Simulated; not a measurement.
Reactions of `CB(Cl)O[SiH3]`.

Calculated with an electronic-structure code (gas phase, PBE0-D4/def2-TZVP geometries, no zero-point term in ΔE). CCSD(T)/CBS adds triple-zeta CCSD(T) − MP2 to the extrapolated MP2 energy (def2 sets, frozen cores). This one scheme is used for every species. Functionals use def2-TZVPP. B3LYP here is the variant with VWN-RPA as its local correlation; programs differ in this. No spin–orbit coupling; open shells (•) take unrestricted orbitals. Elements past krypton have def2 core potentials. For Se, Sn outer-core shells are correlated without core-valence functions, which leaves a few kJ/mol of doubt a bond. Scalar relativity is left out up to krypton. One conformer a species, not always the lowest.

| reaction | B3LYP-D4 (kJ/mol) | LDA (SPW92) (kJ/mol) | CCSD/CBS(def2) (kJ/mol) | ωB97M-V (kJ/mol) | CCSD(T)/CBS(def2) (kJ/mol) |
| --- | --- | --- | --- | --- | --- |
| `CB(Cl)O[SiH3]` + H–F → `FB(Cl)O[SiH3]` + CH₄ | -133 | -124 | -125 | -130 | -122 |
| `CB(Cl)O[SiH3]` + `[OH][SnH2][SeH]` → `C[O][SnH2][SeH]` + `[SiH3]OBCl` | 105 | 114 | 110 | 112 | 110 |
| `CB(Cl)O[SiH3]` + HCl → `CB(Cl)Cl` + `O[SiH3]` | 57 | 52 | 56 | 54 | 55 |
| `CB(Cl)O[SiH3]` + `[SiH3]N[SiH3]` → `CB(Cl)N([SiH3])[SiH3]` + `O[SiH3]` | 34 | 21 | 33 | 31 | 29 |
| `CB(Cl)O[SiH3]` + H₂Se → `CB(Cl)[SeH]` + `O[SiH3]` | 76 | 68 | 71 | 75 | 67 |
| `CB(Cl)O[SiH3]` → `[SiH3]O[B]Cl`• + `[CH3]`• | 443 | 517 | 453 | 470 | 462 |
| `CB(Cl)O[SiH3]` → `[SiH3]OBCl` + `[CH2]` (triplet) | 481 | 565 | 477 | 493 | 488 |
| `CB(Cl)O[SiH3]` + H₂O → `OB(Cl)O[SiH3]` + CH₄ | -125 | -121 | -119 | -123 | -117 |
| `CB(Cl)O[SiH3]` + H₂S → `CB(S)O[SiH3]` + HCl | 28 | 23 | 30 | 32 | 29 |
| `CB(Cl)O[SiH3]` + H₂ → `CBCl` + `O[SiH3]` | 126 | 129 | 119 | 125 | 124 |

Largest T1 diagnostic: 0.015, for `[SiH3]O[B]Cl`•.

Wall-clock times of runs on species here (2 to 15 atoms): PBE0-D4/def2-TZVPP single point (23 runs), 0.05 to 25 s each on 2 to 4 threads, plus one NVIDIA H100 GPU for one of the runs; PBE0-D4/def2-TZVP vibrational analysis (23 runs), 0.15 s to 7.6 min each on 2 to 4 threads, plus one NVIDIA H100 GPU for one of the runs. They ran on various AMD EPYC, Arm Neoverse and Intel Xeon processors (where recorded). Some hosts and some GPUs were shared, and the program was a development build.
